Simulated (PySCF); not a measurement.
# Radial density of Fr⁷²⁺ (francium, charge +72)

UHF, [Ne] 3s2 3p3, high-spin 4S determinant. Computed with PySCF 2.14 in an uncontracted even-tempered set (19 s from 24 bohr⁻², ratio 2.2; 14 p from 31 bohr⁻², ratio 2.2; 5 d from 120 bohr⁻², ratio 2.4; 4 f from 180 bohr⁻², ratio 2.4; 4 g from 270 bohr⁻², ratio 2.4), with scalar relativity by spin-free X2C-1e.

| r (bohr) | 4πr²ρ (e/bohr) | 4πr²(ρα − ρβ) |
| --- | --- | --- |
| 0.0139 | 112.4 | 3.3582 |
| 0.0233 | 105.8 | 8.2222 |
| 0.0393 | 146.2 | 8.7659 |
| 0.0661 | 99.79 | -0.0382 |
| 0.111 | 45.93 | 18.0287 |
| 0.187 | 27.35 | 16.0644 |
| 0.314 | 0.9262 | 0.6003 |
| 0.529 | 0.0001425 | 0.0001 |

Densities and radii are taken from the X2C orbitals without a picture-change correction, which distorts them close to the nucleus.

Spin-orbit coupling, which splits the p, d and f shells strongly at this Z, is absent. Spin-orbit coupling is strong in this species (close to jj coupling), so the high-spin LS determinant is a model state, not a physical level.

(1) Where is the radial spin density 4πr²(ρα − ρβ) most negative, and why is it negative at all?

Results:

(1) Around r = 0.0661 bohr, down to -0.0382 e/bohr: exchange with the open shell polarises the paired shells in an unrestricted calculation.

Cost: the PySCF run behind this took 22 s of wall time on one thread of Arm Neoverse N1. The host was shared with other jobs. Work shared with other runs, such as the integrals, isn't counted.
